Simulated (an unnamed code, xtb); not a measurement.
Isomers of C4H7Br in order of energy

13 gas-phase structures of C4H7Br, found in a search over its isomers (lower ones may exist). Each was relaxed with GFN2-xTB; where two conformers were screened, the lower at r2SCAN-D4/def2-SVP is listed:

A. `CC/C=C/Br`, a singlet
B. `C[C@H]1C[C@@H]1Br`, a singlet
C. `CC1(Br)CC1`, a singlet
D. `BrC1CCC1`, a singlet
E. `C/C=C(/C)Br`, a singlet
F. `C/C=C(\C)Br`, a singlet
G. `C=C(C)CBr`, a singlet
H. `CC/C=C\Br`, a singlet
I. `CC(C)=CBr`, a singlet
J. `C/C=C/CBr`, a singlet
K. `BrCC1CC1`, a singlet
L. `C=C(Br)CC`, a singlet
M. `C[C@@H]1C[C@@H]1Br`, a singlet

Question: Make a reasoned guess at their ranking by r2SCAN-D4/def2-SVP single-point energy.

Answer: Calculated order at r2SCAN-D4/def2-SVP: E (0.000), I (0.051), F (0.070), G (0.140), J (0.153), L (0.164), H (0.229), A (0.261), D (0.290), C (0.313), K (0.345), B (0.376), M (0.383) eV. Less than 1 kcal/mol parts I and F; G and J; J and L; H and A; A and D; D and C; C and K; K and B; B and M, so the order within those pairs means little.

Energies above the lowest of each column, in eV; the last columns are at BLYP-D3(BJ)/def2-SVP geometries and were run for some of them only (a dash: not run or not comparable):

```tsv
structure	GFN2-xTB	HF/STO-3G	r2SCAN-D4/def2-SVP	BLYP-D3(BJ)/def2-SVP	CCSD(T)/def2-SVP + ΔMP2/def2-TZVPP
E	0.228	0.661	0.000	0.000	0.000
I	0.208	0.637	0.051	0.049	0.029
F	0.264	0.733	0.070	0.066	0.060
G	0.382	0.896	0.140	0.092	0.063
J	0.403	0.878	0.153	0.109	–
L	0.403	0.847	0.164	0.153	–
H	0.421	0.782	0.229	–	–
A	0.408	0.771	0.261	–	–
D	0.000	0.000	0.290	–	–
C	0.250	0.710	0.313	–	–
K	0.310	0.769	0.345	–	–
B	0.273	0.672	0.376	–	–
M	0.292	0.694	0.383	–	–
```

CCSD(T)/def2-SVP + ΔMP2/def2-TZVPP puts E lowest of those it was run on, with I within 1 kcal/mol; GFN2-xTB picks D, HF/STO-3G picks D. Flexible structures stand in one conformer each, not always the lowest. Frequencies (BLYP-D3(BJ)/def2-SVP) were run for E, F, G, I alone. ΔMP2 is the change of the MP2 energy from the smaller to the larger basis.

Over these structures GFN2-xTB departs from r2SCAN-D4/def2-SVP by 0.153 eV on average once a common shift is removed. The r2SCAN-D4/def2-SVP energy: about 4.2 s on a shared host (unnamed code).

Hardware used for the timed runs behind this: 2 threads of Intel Xeon at 2.5 GHz (Skylake/Cascade Lake). The machines were shared, and the unnamed code was a development build.
